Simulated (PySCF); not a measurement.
How methods differ on the ionisation energy of Cf⁶⁸⁺

Cf⁶⁸⁺ [Ar] 3d10 4s2 → Cf⁶⁹⁺ [Ar] 3d10 4s1 [4s1/2^1, M_J = 1/2], as a difference of total energies. Computed with PySCF 2.14 in an even-tempered Gaussian basis (15 s from 14 bohr⁻², ratio 2.8; 14 p from 18 bohr⁻², ratio 2.8; 8 d from 31 bohr⁻², ratio 2.8; 4 f from 69 bohr⁻², ratio 3), with the two-component X2C-1e Hamiltonian. Correlated levels: [Ne] frozen; the 76 highest virtual spinors dropped. "Screened" scales the spin-orbit matrix elements by Boettger's factors to mimic the two-electron term; Breit and QED terms are absent.

```csv
method,ionisation energy (eV)
GHF (spin-free),5406.8
GMP2 (spin-free),5409.5
GHF (screened spin-orbit),5404.8
GMP2 (screened spin-orbit),5407.8
```

Question: How much does correlation contribute at GMP2 (screened spin-orbit)?

Answer: 5407.8 − (5404.8) = 3.0 eV, measured against GHF (screened spin-orbit).

Breit and QED terms and the two-electron picture change are absent.

For comparison: 5430 ± 50 eV (theoretical estimate listed by NIST; NIST Atomic Spectra Database, ionization energies).
